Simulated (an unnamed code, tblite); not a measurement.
Species of one formula, C₂H₈Be₂ (singlet), each relaxed with PBE0-D4/def2-TZVP in the unnamed code.

The xTB rows come from tblite. HSE06 is defined as in plane-wave codes, on full-range PBE exchange. Correlated methods freeze 2 core orbitals.

Other spin states weren't relaxed.

A: (MeBe-mu-H)2 (C₂H₈Be₂)

```csv
atom,x (Å),y (Å),z (Å)
Be1,0.184,-0.357,-0.922
Be2,-0.190,0.372,0.915
C3,0.525,-0.953,-2.461
C4,-0.527,0.953,2.461
H5,0.923,-0.437,0.363
H6,-0.928,0.453,-0.370
H7,-0.351,-0.991,-3.115
H8,0.960,-1.957,-2.433
H9,1.264,-0.316,-2.963
H10,-1.115,0.216,3.023
H11,-1.118,1.874,2.451
H12,0.374,1.142,3.052
```

B: (HBe-mu-Me)2 (C₂H₈Be₂)

```xyz
12

Be    0.6814    0.3434    0.6846
Be   -0.5581    0.1411   -0.8484
C    -1.1329    0.4551    0.8559
C     1.0799   -0.6630   -0.7856
H     1.5813    0.8865    1.5278
H    -1.2474    0.4247   -1.9709
H    -0.8867    0.0233    1.8392
H    -1.5276    1.4531    1.0436
H    -1.9758   -0.1541    0.4924
H     1.6199   -1.2431   -0.0203
H     1.8351   -0.2462   -1.4513
H     0.5309   -1.4208   -1.3671
```

Estimate which lies lowest at each level, and how far above it the others are (eV).


```csv
level,A,B
GFN1-xTB,0.00,0.10
GFN2-xTB,0.60,0.00
HF/def2-TZVP,0.00,0.62
HF/def2-TZVPP,0.00,0.62
PBE-D4/def2-SVP,0.00,0.38
PBE-D4/def2-TZVP,0.00,0.33
revPBE-D4/def2-TZVP,0.00,0.32
r2SCAN-D4/def2-TZVP,0.00,0.33
PBE0-D4/def2-SVP,0.00,0.42
PBE0-D4/def2-TZVP,0.00,0.34
r2SCAN0-D4/def2-TZVP,0.00,0.34
HSE06-D4/def2-TZVP,0.00,0.34
MP2/def2-TZVP,0.00,0.35
MP2/def2-TZVPP,0.00,0.38
CCSD/def2-TZVPP,0.00,0.44
CCSD(T)/def2-TZVPP,0.00,0.41
```
Point groups (tolerance 0.1 Å): A not assigned, B C2v. From def2-SVP to def2-TZVP the PBE0 values move by up to 0.08 eV, so results in the small set are rough.

Run times (inputs of 12 atoms), wall time on Intel Xeon 6975P-C: MP2/def2-TZVP single point in the unnamed code (2 runs), 0.7 to 0.75 s each on 2 threads; PBE-D4/def2-TZVP single point in the unnamed code (2 runs), 1.2 s each on 2 threads; CCSD(T)/def2-TZVPP single point in the unnamed code (2 runs), 27 to 29 s each on 2 threads. Each time covers all that its run computed. The hosts were shared with other jobs. The unnamed code was a development build.
